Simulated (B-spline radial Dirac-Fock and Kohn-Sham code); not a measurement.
# The M5-N67N67 Auger spectrum of Lr⁺

System: Lr⁺, [Rn] 5f14 7s2.

Input file task.json (cfg lists n, l and occupation; rrms is the nuclear radius in fm):

```json
{"items": [{
  "Z": 103,
  "q": 1,
  "cfg": [[1, 0, 2], [2, 0, 2], [2, 1, 6], [3, 0, 2], [3, 1, 6], [3, 2, 10], [4, 0, 2], [4, 1, 6], [4, 2, 10], [4, 3, 14], [5, 0, 2], [5, 1, 6], [5, 2, 10], [5, 3, 14], [6, 0, 2], [6, 1, 6], [7, 0, 2]],
  "A": 266,
  "rrms": 5.9465,
  "do": ["binding", "quiet", "double"]
}]}
```

Run with: `python xray_run.py task.json out`

Model: Dirac-Fock (average of configuration) total-energy differences with a finite nucleus, the Breit interaction including its frequency dependence, and self-energy and vacuum-polarisation corrections. Program: an atomic code on a B-spline grid. The two-hole levels come from diagonalising the Coulomb interaction among the jj configurations; intensities are independent-particle Coulomb rates. Kinetic energies are from the vacuum level. Correlation and solid-state effects are left out.

```csv
kinetic energy (eV),J,leading jj holes (weight),leading LS term (weight),intensity (%)
3446.1,0,N6N6 (0.97),¹S0 (0.61),0.2
3460.4,2,N6N6 (0.97),¹D2 (0.45),1.0
3466.3,4,N6N6 (1.00),³H4 (0.69),0.7
3476.3,1,N6N7 (1.00),³P1 (1.00),0.3
3478.4,6,N6N7 (0.98),¹I6 (0.94),41.9
3480.2,2,N6N7 (0.95),³P2 (0.58),1.5
3486.2,3,N6N7 (1.00),³F3 (1.00),2.8
3486.7,4,N6N7 (1.00),¹G4 (0.37),6.6
3489.0,5,N6N7 (1.00),³H5 (1.00),9.3
3490.4,0,N7N7 (0.97),³P0 (0.61),0.5
3501.3,2,N7N7 (0.98),¹D2 (0.53),3.5
3507.9,4,N7N7 (1.00),³F4 (0.60),9.2
3509.5,6,N7N7 (0.98),³H6 (0.94),22.5
```

The strongest line, by its leading LS label ¹I6, lies at 3478.4 eV. The mean weight of the leading component is 0.98 in jj and 0.72 in LS coupling, so jj labels describe these levels better.

Values without a named source are computed, but for edge energies of neutral atoms, which are taken from tables.
